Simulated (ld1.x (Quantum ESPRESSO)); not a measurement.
# PBE PAW dataset for potassium (K), fully relativistic all-electron reference.

potassium, PAW, made with ld1.x (Quantum ESPRESSO) 7.5 (PBE, fully relativistic). Core [Ar], reference 3d0 4s0 4p1. Waves: 4s (bound, empty): rcut 4.25, rcutus 4.60 bohr; 4s channel at 0.25 Ry: rcut 4.25, rcutus 4.60 bohr; 4p (bound): rcut 3.55, rcutus 4.20 bohr; 4p channel at 0.3 Ry: rcut 3.55, rcutus 4.20 bohr; 3d (bound, empty): rcut 3.40, rcutus 4.60 bohr; 3d channel at 1.25 Ry: rcut 3.40, rcutus 4.60 bohr. Local part: all-electron potential smoothed inside 3.20 bohr (lloc = -1). Core correction: Bessel-smoothed model core, default radius (core density twice the valence density). Augmentation charge: PSQ, inside the norm-conserving radii.

Open shells are filled in proportion to 2j + 1 (rel_dist='average').

All-electron outer shells of the reference configuration (PBE, scalar-relativistic, ld1.x):

```json
{"shell": "3s", "level (eV)": "-36.82", "outermost node (bohr)": "0.48", "outermost maximum (bohr)": "1.08"}
{"shell": "3p", "level (eV)": "-20.27", "outermost node (bohr)": "0.45", "outermost maximum (bohr)": "1.15"}
{"shell": "4s", "level (eV)": "-2.99", "outermost node (bohr)": "1.58", "outermost maximum (bohr)": "3.98"}
{"shell": "4p", "level (eV)": "-1.39", "outermost node (bohr)": "1.86", "outermost maximum (bohr)": "5.86"}
{"shell": "3d", "level (eV)": "-0.46", "outermost node (bohr)": "–", "outermost maximum (bohr)": "6.40"}
```

Is a potential produced?

No. ld1.x (Quantum ESPRESSO) 7.5 stopped with "new_paw_hamiltonian: negative rho": the spherical valence density built from the smooth waves and the augmentation charge turned negative at some radius.

Cost: the calculation behind this lasted 0.23 s of wall time on one thread (processor not recorded).
